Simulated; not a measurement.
Computed with an electronic-structure code on PBE0-D4/def2-TZVP structures; ΔE is electronic, products minus reactants. CCSD(T)/CBS adds triple-zeta CCSD(T) − MP2 to the extrapolated MP2 energy (def2 sets, frozen cores). DFT in def2-TZVPP. B3LYP here is the variant with VWN-RPA as its local correlation; programs differ in this. def2 core potentials past Kr. For In outer-core shells are correlated without core-valence functions, which leaves a few kJ/mol of doubt a bond. Each species was taken in one conformer, which may not be the lowest.

Reaction (formal exchange of groups at a C–In bond): `[SiH3][CH2][InH][SiH3]` + `CBN` → `CB(N)C[SiH3]` + `[SiH3][InH2]`

`[SiH3][CH2][InH][SiH3]`:

```xyz
13

Si    1.868    0.498    1.105
C     1.437   -0.028   -0.625
In   -0.596    0.511   -1.147
Si   -2.551   -0.833   -0.146
H     0.950   -0.157    2.081
H     3.266    0.162    1.497
H     1.699    1.972    1.260
H     2.121    0.427   -1.345
H     1.525   -1.116   -0.698
H    -0.824    1.866   -2.200
H    -3.592   -1.140   -1.166
H    -3.205   -0.042    0.937
H    -2.098   -2.121    0.448
```

`CBN`:

Cartesian coordinates in Å:
```
C -0.839 0.382 0.731
B 0.098 -0.571 -0.090
N 1.083 -0.081 -0.942
H -0.742 0.179 1.804
H -1.889 0.185 0.490
H -0.649 1.447 0.571
H -0.007 -1.766 -0.007
H 1.693 -0.675 -1.476
H 1.252 0.901 -1.081
```

`CB(N)C[SiH3]`:

```xyz
15

C    -1.344   -1.231    0.593
B    -0.572   -0.316   -0.432
N    -1.287    0.482   -1.331
C     1.003   -0.260   -0.435
Si    1.632    1.067    0.728
H    -2.428   -1.092    0.588
H    -0.989   -1.065    1.616
H    -1.144   -2.286    0.376
H    -0.852    1.085   -2.007
H    -2.292    0.514   -1.350
H     1.437   -1.208   -0.099
H     1.417   -0.036   -1.424
H     1.077    0.882    2.098
H     3.118    1.048    0.831
H     1.224    2.416    0.247
```

`[SiH3][InH2]`:

Cartesian coordinates in Å:
```
Si 0.090 0.962 -0.579
In -0.141 -1.246 0.725
H -0.974 1.153 -1.603
H 1.407 1.021 -1.274
H 0.031 2.120 0.358
H -1.456 -2.336 0.460
H 1.042 -1.674 1.913
```

```tsv
level	ΔE (kJ/mol)	difference from CCSD(T)/CBS
LDA (SPW92)	-26.2	-18.0
BLYP-D4	-15.8	-7.6
r2SCAN-D4	-19.0	-10.8
r2SCANh-D4	-19.6	-11.4
BHLYP-D4	-17.7	-9.5
ωB97X-V	-19.2	-11.0
PBE-QIDH	-15.5	-7.3
B3LYP	-14.1	-5.9
BHLYP	-18.0	-9.8
RPA@PBE/def2-TZVPP	-10.5	-2.3
MP2/def2-SVP	-20.0	-11.8
CCSD(T)/def2-SVP	-22.2	-14.0
HF/def2-TZVPP	-19.7	-11.5
CCSD/def2-TZVPP	-13.5	-5.3
CCSD(T)/def2-TZVPP	-12.0	-3.8
SCS-MP2/def2-QZVPP	-5.8	2.4
CCSD(T)/CBS	-8.2	0
```

Largest T1 diagnostic among the species: 0.014.

At CCSD(T), def2-SVP lies −14.0 kJ/mol from the extrapolated value and def2-TZVPP −3.8 kJ/mol. Leaving LDA and LC-ωPBE aside and taking each functional with its dispersion term where it has one, the values, not all of them listed here, spread over 18.7 kJ/mol, from B97M-V to B2PLYP. LDA lies −10.9 kJ/mol from PBE without D4. The D4 term adds −3.3 kJ/mol with B3LYP and −1.8 kJ/mol with PBE0; it sums over pairs of atoms, weighted by their polarisabilities, and B3LYP, whose exchange is more repulsive, gets the larger term.

CCSD(T)/CBS has its own doubt, a few kJ/mol and more with outer-core shells, so smaller differences from it don't rank the levels.

Wall-clock times of runs on species here (7 to 15 atoms): BLYP-D4/def2-TZVPP single point (4 runs), 1.3 to 3.2 s each; BHLYP-D4/def2-TZVPP single point (4 runs), 1.5 to 4.5 s each; r2SCAN-D4/def2-TZVPP single point (4 runs), 2.3 to 3.8 s each; wB97X-V/def2-TZVPP single point (4 runs), 4.1 to 7 s each; PBE0-D4/def2-TZVP relaxation (4 runs), 11 s to 3.2 min each; PBE0-D4/def2-TZVP vibrational analysis (4 runs), 37 s to 4.4 min each. They ran on 2 to 4 threads of Intel Xeon Platinum 8488C (where recorded). Some hosts were shared, so the times are rough. The program was a development build.
